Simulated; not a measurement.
`[OH][In]([F])[O][SiH3]` → `[F][In][O][SiH3]`• + `[OH]`• at 298.15 K and 1 bar (homolysis of the In–O bond).

Calculated with an electronic-structure code (gas phase, PBE0-D4/def2-TZVP geometries, no zero-point term in ΔE). CCSD(T)/CBS is the MP2 limit (def2-TZVPP, def2-QZVPP) plus CCSD(T) − MP2 in def2-TZVPP, frozen cores. This one scheme is used for every species. Open shells (•) are unrestricted, without spin–orbit coupling. def2 core potentials past Kr. For In outer-core shells are correlated without core-valence functions, which leaves a few kJ/mol of doubt a bond. Each species was taken in one conformer, which may not be the lowest.

```json
{"species": "`[OH][In]([F])[O][SiH3]`", "CCSD(T)/CBS energy (Eh)": "-731.53890", "H − E (kJ/mol)": "140.8", "S (J/(mol·K))": "406.6"}
{"species": "`[F][In][O][SiH3]`•", "CCSD(T)/CBS energy (Eh)": "-655.71959", "H − E (kJ/mol)": "99.3", "S (J/(mol·K))": "378.6"}
{"species": "`[OH]`•", "CCSD(T)/CBS energy (Eh)": "-75.67771", "H − E (kJ/mol)": "31.1", "S (J/(mol·K))": "184.0"}
```

H − E and S are ideal-gas, rigid-rotor, harmonic terms from PBE0-D4/def2-TZVP, for one conformer and one mirror image of each species, with the whole ground term of open shells counted as degenerate. 1 Eh = 2625.50 kJ/mol, R = 8.31446 J/(mol·K).

Task: By hand: ΔE, ΔH, ΔS and ΔG.

Result: ΔE = (-655.71959) + (-75.67771) − (-731.53890) = 0.14160 Eh = 371.8 kJ/mol. Δ(H − E) = 99.3 + 31.1 − 140.8 = -10.4, so ΔH = 361.4 kJ/mol. ΔS = 378.6 + 184.0 − 406.6 = 156.0 J/(mol·K). ΔG = 361.4 − 298.15 × (156.0)/1000 = 314.9 kJ/mol.

Task: By hand: the equilibrium constant, and the temperature at which ΔG would vanish if ΔH and ΔS stayed fixed.

Result: log₁₀ K = −ΔG/(RT ln 10) = -55.2. ΔG = 0 at ΔH/ΔS = 2317 K.

The number of gas molecules changes by +1, which sets the sign of ΔS. A doubt of 5 kJ/mol in ΔE shifts log₁₀ K by 0.9 here. Other conformers and mirror images would add mixing entropy, several J/(mol·K) or more a flexible species. Modes under 60 cm⁻¹, often nearly free rotors, make the harmonic entropy too high. These are equilibria of isolated gas molecules and say nothing of rates. Largest T1 diagnostic: 0.019 (customary marks: 0.02 for closed shells, 0.045 for open ones).

Wall times of runs on species here (2 to 9 atoms): CCSD(T)/def2-QZVPP single point, 2.7 s on 2 threads; PBE0-D4/def2-TZVPP single point (3 runs), 0.41 to 3.9 s each on 2 to 4 threads; MP2/def2-QZVPP single point (2 runs), 19 to 26 s each on 4 threads; PBE0-D4/def2-TZVP relaxation (3 runs), 1.4 to 70 s each on 2 to 4 threads; PBE0-D4/def2-TZVP vibrational analysis (3 runs), 2.7 s to 2.5 min each on 2 to 4 threads; CCSD(T)/def2-TZVPP single point (3 runs), 1.1 s to 5.6 min each on 2 to 4 threads. They ran on AMD EPYC 7R13 or Arm Neoverse V1. The hosts were shared, so the times are rough. The program was a development build.
